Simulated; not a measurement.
Consider the redistribution: `C[S][Zn][S]C` + `[NH2][Ge][SH]` → `C[S][Zn][SH]` + `C[S][Ge][NH2]`.

Computed with an electronic-structure code on PBE0-D4/def2-TZVP structures; ΔE is electronic, products minus reactants. CCSD(T)/CBS adds triple-zeta CCSD(T) − MP2 to the extrapolated MP2 energy (def2 sets, frozen cores). DFT in def2-TZVPP. For Ge outer-core shells are correlated without core-valence functions, which leaves a few kJ/mol of doubt a bond. Scalar relativity is left out up to krypton. One conformer a species, not always the lowest.

`C[S][Zn][S]C`:

```xyz
11

C    -0.827   -1.612   -2.225
S    -1.964   -0.568   -1.252
Zn   -0.608    0.784   -0.249
S     0.728    2.159    0.748
C     1.067    1.302    2.323
H    -0.263   -1.027   -2.950
H    -0.143   -2.168   -1.586
H    -1.451   -2.323   -2.765
H     1.742    1.948    2.883
H     0.160    1.161    2.908
H     1.559    0.344    2.164
```

`[NH2][Ge][SH]`:

Z-matrix (Å, degrees):
```
N
Ge 1 1.818
H 1 1.007 2 120.7
H 1 1.008 2 126.7 3 180.0
S 2 2.255 1 95.1 3 180.0
H 5 1.342 2 93.5 1 -180.0
```

`C[S][Zn][SH]`:

Cartesian coordinates in Å:
```
C -1.098 -1.298 0.114
S -1.417 0.432 -0.369
Zn 0.576 1.257 -0.469
S 2.569 2.092 -0.600
H -2.074 -1.778 0.189
H -0.607 -1.363 1.084
H -0.510 -1.825 -0.636
H 2.562 2.483 0.687
```

`C[S][Ge][NH2]`:

```xyz
9

C    -1.518    0.292    1.294
S    -0.292    0.876    0.093
Ge    0.707   -1.054   -0.429
N     1.890   -0.344   -1.614
H    -2.518    0.539    0.938
H    -1.347    0.781    2.252
H    -1.449   -0.789    1.431
H     2.555   -0.929   -2.093
H     1.972    0.627   -1.871
```

Q: Is it downhill or uphill in electronic energy at CCSD(T)/CBS, and by how much? (Estimate.)

A: the program gave: Downhill: ΔE = -11.4 kJ/mol.

Q: What do these levels give: r2SCAN-D4, PBE0-D4, ωB97X-V, B2PLYP, r2SCAN, HF/def2-TZVPP, CCSD/def2-TZVPP, MP2/def2-QZVPP, SCS-MP2/def2-QZVPP, HF/CBS(def2), MP2/CBS(def2), CCSD/CBS(def2)? (An estimate is asked.)

A: Computed: r2SCAN-D4 -10.0, PBE0-D4 -10.6, ωB97X-V -10.1, B2PLYP -9.7, r2SCAN -9.9, HF/def2-TZVPP -9.2, CCSD/def2-TZVPP -10.9, MP2/def2-QZVPP -12.1, SCS-MP2/def2-QZVPP -10.7, HF/CBS(def2) -9.0, MP2/CBS(def2) -12.2, CCSD/CBS(def2) -11.0 kJ/mol.

Largest T1 diagnostic among the species: 0.014.

Wall-clock times of runs on species here (6 to 11 atoms): PBE0-D4/def2-TZVPP single point (4 runs), 1.1 to 8.5 s each on 2 to 4 threads, plus one NVIDIA H100 GPU for one of the runs; MP2/def2-QZVPP single point, 5.5 s on 4 threads; CCSD(T)/def2-QZVPP single point, 20 s on one NVIDIA H100 GPU, with 2 threads; PBE0-D4/def2-TZVP vibrational analysis (3 runs), 29 to 90 s each on 2 to 4 threads, plus one NVIDIA H100 GPU for one of the runs. They ran on AMD EPYC 7R13 or Arm Neoverse V2 (where recorded). Some hosts and some GPUs were shared with other jobs. The program was a development build.
